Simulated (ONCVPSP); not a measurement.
## Logarithmic derivatives: Ti, ONCV

```json
{"Element": "titanium (Ti)", "Generator": "ONCVPSP 4.0.1", "Type": "optimised norm-conserving Vanderbilt (ONCV)", "Functional": "PBE", "Relativity": "fully relativistic", "Frozen core": "[Ne]", "Valence charge": "12", "Reference configuration": "3s2 3p6 3d2.5 4s1.5", "Partial waves": "3s+4s: rc 1.80 bohr, ncon 5, nbas 10, qcut 7.4 1/bohr, 3 projectors, debl 0.9 Ha; 3p: rc 1.70 bohr, ncon 4, nbas 8, qcut 9.9 1/bohr, 2 projectors, debl 1.1 Ha; 3d: rc 1.70 bohr, ncon 4, nbas 9, qcut 7.2 1/bohr, 1 projector", "Local potential": "polynomial inside 1.50 bohr (lpopt 4, dvloc0 6 Ha)", "Core correction": "Teter function, fcfact 2.75, rcfact 1.1"}
```

Open shells are filled in proportion to 2j + 1.

In the p channel the program set the typed energies aside and used -1.354, 0.250 Ha (j = l + 1/2; the other j can differ).

The phase is arctan(r·R′/R) of the radial function R(r), unwrapped; energies in Ha, scanned from -4 to 5 Ha. A pole is an energy at which the radial function vanishes at the test radius. The pseudo phase is shifted by a multiple of π to meet the all-electron one at the reference energy, and phase errors are pseudo minus all-electron; the curves can meet again beyond the range given. Levels narrower than the energy grid can be missing from the lists of poles.

Q: For each channel, where are the poles, and over which energies does the pseudopotential scatter like the atom?

A:

| channel | radius (bohr) | reference energy (Ha) | poles, all-electron | poles, pseudo | unbroken range about the reference energy with phases within 0.05 rad | phase error 1 Ha above the reference energy (rad) |
| --- | --- | --- | --- | --- | --- | --- |
| s | 1.83 | -0.15 | -1.99, 4.66 | -1.99, 4.66 | the whole range | +0.000 |
| p3/2 | 1.73 | -1.35 | -0.89 | -0.89 | the whole range | +0.000 |
| p1/2 | 1.73 | -1.38 | -0.93 | -0.93 | the whole range | +0.000 |
| d5/2 | 1.73 | -0.11 | 0.59 | 0.65 | below 1.0 | +0.039 |
| d3/2 | 1.73 | -0.11 | 0.59 | 0.65 | below 1.0 | +0.039 |

Phases in the d3/2 channel:

```csv
E (Ha),all-electron,pseudo
-3.98,1.311,1.313
-3.74,1.300,1.303
-3.50,1.288,1.291
-3.26,1.274,1.278
-3.02,1.257,1.262
-2.78,1.238,1.244
-2.54,1.216,1.223
-2.30,1.189,1.196
-2.06,1.154,1.164
-1.82,1.110,1.121
-1.58,1.050,1.064
-1.34,0.964,0.981
-1.10,0.829,0.852
-0.86,0.595,0.625
-0.62,0.160,0.191
-0.38,-0.484,-0.472
-0.14,-0.998,-0.998
0.10,-1.285,-1.282
0.34,-1.454,-1.443
0.58,-1.568,-1.548
0.82,-1.659,-1.625
1.06,-1.742,-1.690
1.30,-1.828,-1.748
1.54,-1.928,-1.806
1.78,-2.061,-1.868
2.02,-2.258,-1.939
2.26,-2.574,-2.025
2.50,-3.054,-2.136
2.74,-3.569,-2.288
2.98,-3.933,-2.503
3.22,-4.154,-2.801
3.46,-4.291,-3.168
3.70,-4.384,-3.529
3.94,-4.451,-3.812
4.18,-4.501,-4.013
4.42,-4.541,-4.152
4.66,-4.574,-4.253
4.90,-4.601,-4.327
```

The ONCVPSP run behind this took 4.6 s on one thread (processor not recorded).
